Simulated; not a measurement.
The numbers below are computed, except where a source is named.
Mean orbital radii <r> (bohr) of neutral rutherfordium, [Rn] 5f14 6d2 7s2, at several levels of relativity; Dirac values are averaged over j with weights 2j + 1. Spin-unpolarised spherical Kohn-Sham, PBEsol, point nucleus unless stated (finite: rms radius 5.9532 fm), a radial shooting solver on a logarithmic mesh with Libxc functionals. A level marked "c x" has the speed of light scaled by that factor and shares open shells by 2j + 1; other Dirac levels either fill j = l - 1/2 first or share by 2j + 1.

shell       non-rel.  scalar-rel., finite nucleus  Dirac, 2j+1 shares  Dirac, low j first  change of magnitude, last against first (%)
4p            0.3093                       0.2876              0.2844              0.2844                                        -8.06
4d            0.3015                       0.2970              0.2972              0.2972                                        -1.44
4f            0.2813                       0.2851              0.2857              0.2857                                        +1.55
5s            0.6231                       0.5251              0.5248              0.5248                                       -15.77
5p            0.6425                       0.5997              0.5945              0.5945                                        -7.48
5d            0.6931                       0.6881              0.6898              0.6898                                        -0.48
6s             1.404                        1.141               1.142               1.142                                       -18.63
6p             1.572                        1.460               1.448               1.450                                        -7.76
5f            0.8826                       0.9422              0.9479              0.9488                                        +7.50
6d             2.481                        2.826               2.842               2.916                                       +17.57
7s             4.070                        3.273               3.267               3.294                                       -19.07
7p (empty)     5.400                        5.430               5.360               5.454                                        +1.00

Timing: 4 timed runs behind this took 0.23 to 0.37 s of wall time each, on one thread of Arm Neoverse N1. The hosts were shared, so the times are rough.
